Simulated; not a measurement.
The numbers below are computed, except where a source is named.
Fm26+, configuration [Xe] 4f14 5d6.

Level of theory: Dirac Kohn-Sham, exchange-only PBE, spin-unpolarised, spherical densities, finite nucleus; open shells fill j = l - 1/2 first; Fermi nuclear charge, rms radius 5.89 fm (estimated from 0.836 A^(1/3) + 0.57 fm) (a radial shooting solver on a logarithmic mesh with Libxc functionals).

Energy parts (eV):
| part | energy |
|---|---|
| total | -941980.73 |
| kinetic | 1214481.30 |
| electron-nucleus | -2436447.70 |
| Hartree | 294346.81 |
| exchange | -14361.15 |

Orbitals (lengths in bohr, moments of r in powers of bohr; r(90%) holds 90 % of the orbital's charge):
| orbital | occ. | eigenvalue (eV) | <r> | <r^4> | <1/r> | r(90%) | small-component weight |
|---|---|---|---|---|---|---|---|
| 1s1/2 | 2 | -142825.2 | 0.01201 | 1.242e-07 | 143.4 | 0.0225 | 1.55e-01 |
| 2s1/2 | 2 | -28113.20 | 0.04948 | 0.00001608 | 37.02 | 0.0789 | 3.72e-02 |
| 2p1/2 | 2 | -27253.43 | 0.03950 | 8.903e-06 | 37.10 | 0.0677 | 3.75e-02 |
| 2p3/2 | 4 | -21407.06 | 0.05089 | 0.00001967 | 25.12 | 0.0828 | 3.05e-02 |
| 3s1/2 | 2 | -7783.490 | 0.1294 | 0.0005698 | 13.33 | 0.192 | 1.29e-02 |
| 3p1/2 | 2 | -7381.191 | 0.1208 | 0.0004736 | 13.26 | 0.184 | 1.29e-02 |
| 3p3/2 | 4 | -6003.207 | 0.1411 | 0.0008404 | 10.08 | 0.212 | 1.09e-02 |
| 3d3/2 | 4 | -5369.654 | 0.1210 | 0.0005196 | 9.984 | 0.188 | 1.08e-02 |
| 3d5/2 | 6 | -5104.738 | 0.1269 | 0.0006082 | 9.403 | 0.196 | 1.03e-02 |
| 4s1/2 | 2 | -2558.287 | 0.2782 | 0.01095 | 5.743 | 0.398 | 4.89e-03 |
| 4p1/2 | 2 | -2370.335 | 0.2749 | 0.01085 | 5.641 | 0.399 | 4.80e-03 |
| 4p3/2 | 4 | -1992.595 | 0.3130 | 0.01790 | 4.552 | 0.451 | 4.00e-03 |
| 4d3/2 | 4 | -1695.654 | 0.3060 | 0.01768 | 4.385 | 0.452 | 3.79e-03 |
| 4d5/2 | 6 | -1628.134 | 0.3168 | 0.02013 | 4.181 | 0.467 | 3.61e-03 |
| 4f5/2 | 6 | -1238.130 | 0.2978 | 0.01797 | 3.954 | 0.456 | 3.28e-03 |
| 4f7/2 | 8 | -1219.117 | 0.3029 | 0.01907 | 3.878 | 0.463 | 3.21e-03 |
| 5s1/2 | 2 | -1064.113 | 0.5480 | 0.1535 | 2.709 | 0.767 | 1.84e-03 |
| 5p1/2 | 2 | -983.5154 | 0.5592 | 0.1694 | 2.617 | 0.788 | 1.75e-03 |
| 5p3/2 | 4 | -873.1153 | 0.6228 | 0.2576 | 2.230 | 0.874 | 1.50e-03 |
| 5d3/2 | 4 | -749.7285 | 0.6521 | 0.3200 | 2.078 | 0.926 | 1.35e-03 |
| 5d5/2 | 2 | -730.8674 | 0.6692 | 0.3537 | 2.008 | 0.949 | 1.30e-03 |

The highest occupied level is 5d5/2 at -730.87 eV. The density falls to 0.001 e/bohr^3 at r = 1.55 bohr. The electron density at the nucleus is 1.217e+07 e/bohr^3. Summed over all electrons, <r^2> = 9.774 bohr^2, which gives a Langevin (diamagnetic) susceptibility term of -7.74 x 10^-6 cm^3/mol.

Cost: the calculation behind this needed 0.15 s on one thread (processor not recorded).
